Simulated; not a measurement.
All-electron atom: neutral osmium in [Xe] 4f14 5d6 6s1 5f1 (not the ground configuration). All-electron calculation, scalar-relativistic Kohn-Sham, B86b exchange with PBE correlation, spin-polarised, spherical densities, finite nucleus; open shells are filled with parallel spins first (spin-orbit coupling, left out, can overturn this in heavy ions); Fermi nuclear charge, rms radius 5.4126 fm. Program: a radial shooting solver on a logarithmic mesh with Libxc functionals.

Radial electron density D(r) = 4 pi r^2 rho(r):

r (bohr)  D(r) (e/bohr)  spin D(r)
0.001131          10.46   0.000605
0.001349          13.56   0.000780
0.001609          17.46   0.000998
0.001934          22.57    0.00128
0.002306          28.57    0.00160
0.00275           35.77    0.00197
0.003305          44.61    0.00240
0.003941          54.23    0.00284
0.0047            64.71    0.00326
0.005604          75.55    0.00359
0.006736          86.42    0.00377
0.008033          95.32    0.00366
0.009579          101.6    0.00318
0.01151           104.5    0.00219
0.01373           103.4   0.000843
0.01637           99.40  -0.000658
0.01952           94.72   -0.00175
0.02347           92.68   -0.00142
0.02798           96.78    0.00173
0.03337           108.0    0.00940
0.04011           124.3     0.0244
0.04782           137.4     0.0479
0.05703           140.7     0.0824
0.068             131.7      0.129
0.08174           116.4      0.187
0.09747           108.8      0.236
0.1162            115.1      0.248
0.1397            127.6      0.187
0.1666            126.9     0.0679
0.1986            105.9    -0.0252
0.2369            79.15     0.0260
0.2847            68.06      0.259
0.3395            75.50      0.480
0.4049            81.48      0.464
0.4866            70.83      0.185
0.5803            50.10    -0.0170
0.692             32.38      0.197
0.8251            22.88      0.896
0.9918            18.09       1.85
1.183             14.14       2.56
1.41              9.915       2.83
1.695             6.182       2.63
2.021             3.759       2.14
2.41              2.223       1.52
2.874             1.222      0.920
3.455            0.5610      0.445
4.12             0.2172      0.177
4.912           0.06644     0.0551
5.905           0.01653     0.0143
7.041          0.008465    0.00812
8.396           0.01523     0.0152
10.01           0.03370     0.0337
12.03           0.06168     0.0617
14.35           0.08709     0.0871
17.11           0.08858     0.0886
20.57           0.04816     0.0482
24.53           0.01711     0.0171
29.25          0.004030    0.00403
34.88         0.0005774   0.000577

D(r) has 5 maxima, at r = 0.0119, 0.0548, 0.153, 0.402, 15.9 bohr, and minima at 0.0229, 0.0983, 0.282, 7.04 bohr, inside which lie 1.89, 11.04, 29.90, 75.01 electrons.

Time and hardware: the calculation behind this needed 0.67 s of wall time on one thread (processor not recorded).
